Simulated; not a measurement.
Values are calculated unless marked as measured or tabulated.
Task: Code: a radial shooting solver on a logarithmic mesh with Libxc functionals. Model: scalar-relativistic Kohn-Sham, LDA (Slater exchange, VWN5 correlation), spin-polarised, spherical densities, finite nucleus; open shells are filled with parallel spins first (spin-orbit coupling, left out, can overturn this in heavy ions); Fermi nuclear charge, rms radius of each element as measured or else 0.836 A^(1/3) + 0.57 fm. Response by self-consistent Sternheimer equations with the Hartree and adiabatic LDA kernel, the relativistic mass of each level held fixed and spin-orbit coupling left out. For heavy and open-shell atoms this level of theory can miss by tens of per cent. Rank Gd, Se, I+, Cm+, Mo (NIST ground configurations) by static dipole polarisability, largest first.

Result: Gd 140.0, Mo 71.27, Cm+ 63.43, Se 27.58, I+ 20.31 bohr^3.

Cost: 5 timed runs behind this took 2.2 to 5 s of wall time each (median 3.1 s), on one thread (processor not recorded).
